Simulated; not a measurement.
PBE against PBE0 for CH6AlN (SMILES [CH3][AlH][NH2]), multiplicity 1. Each level is taken at its own relaxed geometries (where no basis is named, def2-TZVP; correlated levels with the program's default frozen cores; DFT functionals carry a dispersion term only where D3 is named).

The structure compared is the lowest at PBE0 among those that both levels reach and that pass the checks made (modes over 15 cm⁻¹, clear bonding, no singlet with degenerate open orbitals and, where defined, T1 under 0.022 for singlets or 0.03 for open shells and <S²> within 0.1 of the pure value). Its geometry at PBE0:

```xyz
9

C     -1.3939     0.4433    -0.2593
Al     0.1621    -0.3702     0.5895
N      1.7536    -0.2691    -0.1802
H     -2.1681    -0.3049    -0.4586
H     -1.8504     1.1932     0.3950
H     -1.1531     0.9322    -1.2068
H      0.1006    -1.1460     1.9737
H      1.9524     0.1874    -1.0557
H      2.5967    -0.6659     0.2024
```
Charge 0, spin multiplicity 1.

```
quantity                                                                                                                                             PBE   PBE0    MP2  PBE − PBE0
-------------------------------------------------------------------------------------------------------------------------------------------------  -----  -----  -----  ----------
lost C–H, C–H, C–H, Al–N …; formed C–N, C–H, Al–H, Al–H … (bonds: 1 Al–C, 3 Al–H, 1 C–H, 1 C–N, 2 H–N) (Cs) above [CH3][AlH][NH2] (Cs) (kcal/mol)   63.0   65.1   70.9        -2.2
C[NH][AlH2] (Cs) above [CH3][AlH][NH2] (Cs) (kcal/mol)                                                                                              19.5   19.8   20.4        -0.2
mean Al–H bond (Å)                                                                                                                                 1.597  1.588  1.581      +0.009
mean C–Al bond (Å)                                                                                                                                 1.961  1.950  1.956      +0.011
mean C–H bond (Å)                                                                                                                                  1.101  1.094  1.093      +0.007
mean N–Al bond (Å)                                                                                                                                 1.784  1.771  1.777      +0.014
mean N–H bond (Å)                                                                                                                                  1.016  1.007  1.009      +0.009
highest mode (cm⁻¹)                                                                                                                                 3581   3696   3684        -115
harmonic zero-point energy (kcal/mol)                                                                                                              41.36  42.58  42.90       -1.22
```

Energy differences are electronic, without zero-point terms. The ab initio and DFT runs are restricted. MP2 started from a stationary point reached with PBE/def2-TZVP. Only some starts were tried; other isomers or loose complexes may lie lower. Modes are matched by rank, not by symmetry. 

PBE0 is itself an approximate functional, so these are differences between two approximations. Differences are taken before rounding.
Bonds are judged by distance (1.2 times the sum of covalent radii, 1.32 for bridging hydrogen, 1.5 where pieces are held stiffly; atoms across a flat four-ring of two O, N, S or halogen bridges, and doubly bridged s-block atoms, are not joined).
